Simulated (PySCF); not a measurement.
Al2(mu-H)2(Cl)4 (Al2Cl4H2), SMILES [Cl][AlH][Cl].[Cl][AlH][Cl] (of the two monomers; the molecule is their bridged dimer), neutral, multiplicity 1. Atoms are numbered in the order given.

```xyz
8

Al     0.0000     0.0000     1.2821
Al     0.0000     0.0000    -1.2821
H     -1.1563     0.0000     0.0000
Cl     0.0000     1.8493     2.2559
Cl     0.0000    -1.8493     2.2559
H      1.1563     0.0000     0.0000
Cl     0.0000     1.8493    -2.2559
Cl     0.0000    -1.8493    -2.2559
```

The structure is a stationary point at B3LYP-D3(BJ)/def2-SVP. The isomer is the one that the SMILES or the coordinates give; other isomers of the formula were not compared.

Level of theory: PBE/def2-TZVP run with PySCF.

Atomic charges (e):

```tsv
atom	Mulliken	meta-Löwdin	Löwdin
Al1	0.43	0.70	-0.77
Al2	0.43	0.70	-0.77
H3	-0.05	-0.13	0.07
Cl4	-0.19	-0.28	0.35
Cl5	-0.19	-0.28	0.35
H6	-0.05	-0.13	0.07
Cl7	-0.19	-0.28	0.35
Cl8	-0.19	-0.28	0.35
```
